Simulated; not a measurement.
Isolated molecules relaxed with PBE0-D4/def2-TZVP; ΔE leaves out vibrations. CBS: MP2 limit from def2 TZ/QZ plus the TZ coupled-cluster correction, frozen cores. This one scheme is used for every species. One conformer a species, not always the lowest.

`CB([SiH3])[SiH3]` + H₂O → `CB(O)[SiH3]` + SiH₄  (formal hydrolysis of a B–Si bond)

`CB([SiH3])[SiH3]`:

```xyz
13

C     0.299   -0.680    1.600
B     0.028   -0.122    0.175
Si   -1.694    0.848   -0.235
Si    1.395   -0.253   -1.304
H    -0.583   -0.868    2.216
H     0.985   -1.529    1.654
H     0.825    0.161    2.089
H    -1.552    1.914   -1.265
H    -2.346    1.438    0.970
H    -2.622   -0.186   -0.788
H     2.457   -1.274   -1.078
H     2.057    1.082   -1.414
H     0.751   -0.531   -2.619
```

H₂O:

Z-matrix (Å, degrees):
```
O
H 1 0.960
H 1 0.960 2 105.1
```

`CB(O)[SiH3]`:

```xyz
11

C     1.655   -0.040   -0.025
B     0.181    0.263   -0.448
O    -0.015    0.961   -1.598
Si   -1.416   -0.355    0.669
H     1.862    0.375    0.968
H     1.812   -1.120    0.073
H     2.388    0.358   -0.731
H    -0.939    1.118   -1.808
H    -2.711    0.055    0.044
H    -1.377    0.224    2.042
H    -1.438   -1.839    0.814
```

SiH₄:

```xyz
5

Si    0.000    0.000    0.000
H    -1.203   -0.756   -0.430
H    -0.419    1.270    0.645
H     0.845    0.301   -1.183
H     0.777   -0.815    0.968
```

```csv
level,ΔE (eV)
CCSD(T)/def2-SVP,-1.91
HF/def2-TZVPP,-1.80
```

(1) What does CCSD(T)/CBS give? (An estimate is asked.)

Largest T1 diagnostic among the species: 0.013.

## Answers

(1) The calculation gave: -1.58 eV. The listed levels differ from it by -0.33, -0.22 eV.

In def2-TZVPP, CCSD(T) changes the Hartree–Fock value by +0.15 eV (the triples alone add +0.01 eV) and MP2 changes it by +0.12 eV. At CCSD(T), def2-SVP lies −0.33 eV from the extrapolated value and def2-TZVPP −0.06 eV. Leaving LDA and LC-ωPBE aside and taking each functional with its dispersion term where it has one, the values, not all of them listed here, spread over 0.23 eV, from CAM-B3LYP-D4 to revPBE-D4. LDA lies −0.06 eV from PBE without D4.

CCSD(T)/CBS has its own doubt, a few kJ/mol and more with outer-core shells, so smaller differences from it don't rank the levels.

Wall-clock times of runs on species here (3 to 13 atoms): PBE0-D4/def2-TZVPP single point (4 runs), 0.2 to 3.8 s each on 2 threads, plus one NVIDIA H100 GPU for one of the runs; B3LYP-D4/def2-TZVPP single point (4 runs), 0.25 to 6 s each on 2 threads, plus one NVIDIA H100 GPU for one of the runs; CCSD(T)/def2-TZVPP single point (4 runs), 0.3 s to 4.9 min each on 2 threads, plus one NVIDIA H100 GPU for one of the runs; PBE0-D4/def2-TZVP vibrational analysis (4 runs), 0.8 s to 3.1 min each on 2 threads, plus one NVIDIA H100 GPU for one of the runs. They ran on AMD EPYC 7R13 or Intel Xeon Platinum 8259CL (where recorded). Some hosts and some GPUs were shared, so the times are rough. The program was a development build.
